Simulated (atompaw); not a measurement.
**What the settings do to the PAW (atompaw) potential of plutonium**

Base potential:

| Quantity | Value |
| --- | --- |
| Element | Pu (Z = 94) |
| Generator | atompaw 4.2.0.5 |
| Type | PAW |
| Functional | LDA (PW92) |
| Relativity | scalar-relativistic |
| Frozen core | [Xe] 4f14 5d10 |
| Valence charge | 16 |
| Reference configuration | 5f5 6s2 6p6 6d1 7s2 7p0 |
| Partial waves | 6s (bound): rc 2.35 bohr; 7s (bound): rc 3.00 bohr; 6p (bound): rc 1.85 bohr; 7p (bound, empty): rc 3.00 bohr; 6d (bound): rc 3.00 bohr; 6d channel at 0.85 Ry: rc 3.00 bohr; 5f (bound): rc 3.00 bohr; 5f channel at 0.95 Ry: rc 1.30 bohr |
| Local potential | bessel scheme, radius 2.20 bohr |
| Core correction | smooth core density matched at 2.05 bohr |
| Augmentation charge | besselshape compensation charge, radius 2.30 bohr; PAW radius 3.00 bohr; waves and projectors: custom polynom vanderbiltortho |

Cutoffs, loose and tight: the cutoffs (Ry, on a coarse ladder) from which the occupation-weighted sum of valence levels, in a spherical-Bessel basis at the reference potential, stays within 10 and 1 mRy of its value at 400 Ry. They see the waves, projectors and local potential, not the compensation charge or the core. A dash means not determined.

A true bound ghost makes a file unfit for plane-wave use even where its test errors are small: the radial tests pick states by their node count and pass the ghost by.

```csv
change,outcome,"cutoff, loose","cutoff, tight",bound ghosts
base,generated,21 Ry,35 Ry,none
wave 5f (bound): rc 3.00 bohr becomes 5f (bound): rc 2.04 bohr,generated,35 Ry,70 Ry,none
"augmentation besselshape compensation charge, radius 2.30 bohr; PAW radius 3.00 bohr; waves and projectors: custom polynom2 7 10 vanderbiltortho",generated,25 Ry,45 Ry,s
"augmentation besselshape compensation charge, radius 1.68 bohr; PAW radius 3.00 bohr; waves and projectors: custom polynom vanderbiltortho",generated,21 Ry,35 Ry,none
wave 5f channel at 0.95 Ry: rc 1.30 bohr becomes 5f channel at 5.47 Ry: rc 1.30 bohr,generated,21 Ry,35 Ry,none
"augmentation besselshape compensation charge, radius 2.30 bohr; PAW radius 3.00 bohr; waves and projectors: custom rrkj vanderbiltortho",failed: atompaw: The overlap operator has at least one negative eigenvalue!,–,–,–
wave 6p (bound): rc 1.85 bohr becomes 6p (bound): rc 2.00 bohr,generated,15 Ry,25 Ry,none
"local potential bessel scheme, radius 1.70 bohr",generated,21 Ry,35 Ry,none
```

Cost: 8 timed runs behind this (1 unconverged or failed) lasted 17 to 21 s of wall time each (median 19 s), on one thread (processor not recorded).
